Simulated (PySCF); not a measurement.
## A survey of ²⁹Si NMR shifts

- GFN2-xTB structure
- σ from GIAO-PBE0/pcSseg-1
- run in PySCF 2.14
- non-relativistic Hamiltonian, gas phase, averaged over atoms made equivalent by symmetry, fast rotation or ring inversion, single conformer

Shieldings were converted by a linear fit to measured shifts: ²⁹Si: δ = 279.94 − 0.822σ (rms 8.9 ppm, 72 shifts, 25.8 ppm with the 6 outliers that the fit left out vs TMS, solution or neat liquid). A few per cent of atoms miss by over 2 rms, more outside the fitted compound classes.

(1) Give the ²⁹Si shifts of `N#CC[C@]1(F)C=C[SiH2]1`, `CO[Si](F)(OC)C1CCC1`, `C[C@@H](F)[SiH2]C#CC#N`, `ClC1=CC=C[SiH2]1`.

(2) Order these by ²⁹Si shift, lowest first.
A. CC#C[C@H](C#N)[SiH2]F
B. CN(C)[SiH2]C(C)(C)C
C. N#C[C@H]1C/C(=C\F)[SiH2]1
D. O=C(Cl)c1ccc([SiH3])s1
E. ClC1=C[SiH2]C=C1
F. N#CC1=C(F)C[C@H]1[SiH3]

Answers

(1) 
| compound | environment | δ (ppm) |
| --- | --- | --- |
| N#CC[C@]1(F)C=C[SiH2]1 | silicon bonded to 2 C, 2 H, in a 4-membered ring | -31.5 |
| CO[Si](F)(OC)C1CCC1 | silicon bonded to C, F, 2 O | -53.8 |
| C[C@@H](F)[SiH2]C#CC#N | silicon bonded to 2 C, 2 H | -61.0 |
| ClC1=CC=C[SiH2]1 | silicon bonded to 2 C, 2 H, in a 5-membered ring | -45.8 |

(2) D (-70.1 ppm, silicon bonded to C, 3 H), F (-60.1 ppm, silicon bonded to C, 3 H), E (-43.3 ppm, silicon bonded to 2 C, 2 H, in a 5-membered ring), C (-31.7 ppm, silicon bonded to 2 C, 2 H, in a 4-membered ring), B (-17.5 ppm, silicon bonded to C, N, 2 H), A (-7.5 ppm, silicon bonded to C, F, 2 H).

Timing: 10 timed runs behind this (PBE0/pcSseg-1 NMR shielding; inputs of 11 to 25 atoms) took 27 s to 2.5 min of wall time each (median 41 s), on one thread of various Arm Neoverse and Intel Xeon processors (where recorded). Some hosts were shared with other jobs, which can slow a run.
